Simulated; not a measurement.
Results at the PBE0-D4/def2-TZVP geometry: HOMO energy (PBE/def2-TZVPP) -7.54 eV; HOMO energy (B3LYP/def2-TZVPP) -8.68 eV; size of the dipole moment (ωB97M-V/def2-TZVPP) 1.74 D.

Each molecule was computed in one conformer, which needn't be the lowest.

Which molecule gave them?
A. `C[O][Sc]([CH3])[O][SiH3]`
B. `C[O][Sc]([OH])[OH]`
C. `[SiH3][O][Sc]([Cl])[Cl]`
D. `[CH3][Sc]([F])[F]`

C. The others give `C[O][Sc]([OH])[OH]`: -6.01, -7.31, 0.11; `C[O][Sc]([CH3])[O][SiH3]`: -5.49, -6.58, 1.85; `[CH3][Sc]([F])[F]`: -6.09, -7.23, 0.75.

B3LYP here is the variant with VWN-RPA as its local correlation; programs differ in this.

Wall times of runs on species here: PBE0-D4/def2-TZVP vibrational analysis (4 runs), 57 s to 3.6 min each. They ran on 2 to 4 threads of various AMD EPYC and Arm Neoverse processors, plus one NVIDIA H100 GPU for one of the runs. Shared hosts and GPUs; development build.
